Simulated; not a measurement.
`O[SiH](F)CF`. The species carries charge 0 and has multiplicity 1.

Z-matrix (Å, degrees):
```
Si
F 1 1.596
C 1 1.885 2 107.6
O 1 1.626 2 111.0 3 -119.6
H 1 1.476 2 107.6 3 122.3
F 3 1.398 1 108.3 2 -80.6
H 3 1.095 1 111.4 2 160.8
H 3 1.094 1 112.9 2 39.1
H 4 0.960 1 117.1 2 80.4
```

List the harmonic frequencies (cm⁻¹, unscaled) at PBE0-D4/def2-TZVP. (An estimate is asked.)

Computed: 56, 147, 219, 295, 340, 438, 635, 744, 782, 848, 896, 902, 981, 1053, 1243, 1321, 1460, 2276, 3048, 3104, 3904.

Is this a minimum?

Yes, all 21 modes are real.

Give the ideal-gas thermochemistry at 298.15 K and 1 bar (rigid rotor, harmonic oscillator; point group C1, symmetry number 1).

Zero-point energy 147.7 kJ/mol; H(298) − E = 167.2 kJ/mol; entropy 337.0 J/(mol·K), of which translation 166.1, rotation 110.9, vibration 60.0; G(298) − E = 66.8 kJ/mol. Modes under 100 cm⁻¹ are hindered rotations or soft bends, so the harmonic entropy is rough.

And at 400, 500, 600, 800 and 1000 K?


```
T (K)  H − E (kJ/mol)  S (J/mol/K)  G − E (kJ/mol)
  400           178.2        368.4            30.8
  500           190.6        396.0            -7.4
  600           204.2        420.9           -48.3
  800           234.2        463.9          -136.9
 1000           266.8        500.2          -233.4
```

Wall-clock times of runs on this molecule (9 atoms): PBE0-D4/def2-TZVP relaxation, 30 s; PBE0-D4/def2-TZVP vibrational analysis, 1.7 min. They ran on 4 threads of Intel Xeon at 2.8 GHz. The hosts were shared, and the program was a development build.
